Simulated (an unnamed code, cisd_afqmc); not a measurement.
Species: AsH2, charge 0, doublet. AsH2 (SMILES [AsH2], doublet).
B3LYP-D3(BJ)/def2-TZVP minimum from the unnamed code:
```xyz
3

As    -0.0239    -0.0491    -0.0281
H     -0.0021     1.4525    -0.3209
H      0.7904     0.1673     1.2490
```
Charge 0, spin multiplicity 2.

Atomisation energy term by term, kcal/mol (programs: unnamed code, cisd_afqmc). UHF or UKS for unpaired electrons; spin-orbit terms are left out. Cores are frozen in correlated methods (noble-gas shells, and filled d and f shells in the p block). No relativity. AFQMC/CISD: phaseless, guided by CISD from CCSD amplitudes; bars are statistical, one sigma. Outlying blocks are dropped, and bars are widened where a walk drifts. Over all cases where full CI ran beside it in this data, AFQMC minus full CI had a median of +0.1 mEh and passed +0.4 mEh in a tenth of the cases. CBS(X,Y): correlation extrapolated as X^-3, Hartree-Fock from the larger set (Q,5: extrapolated as (X+1)exp(-9√X)). A bracket is a step between two methods taken in the basis named. For partners of very few electrons the exact lower level stands in for a higher one.

```tsv
term	basis	kcal/mol
Hartree-Fock	CBS(cc-pVQZ,cc-pV5Z)	93.48
CCSD correlation	CBS(cc-pVQZ,cc-pV5Z)	44.44
(T)	CBS(cc-pVQZ,cc-pV5Z)	1.34
CCSDT(Q) - CCSD(T)	cc-pVQZ	0.19
CCSDTQ - CCSDT(Q)	cc-pVDZ	0.00
minus zero-point energy	B3LYP-D3(BJ)/def2-TZVP, harmonic	-7.63
sum: D0		131.8
```

The step beyond CCSD(T) by other levels: CCSDTQ in cc-pVDZ 0.24; AFQMC/CISD in cc-pVDZ 0.17 ± 0.08; CCSDT(Q) in cc-pVDZ 0.24; AFQMC/CISD in cc-pVTZ 0.08 ± 0.12; CCSDT(Q) in cc-pVTZ 0.17 kcal/mol.
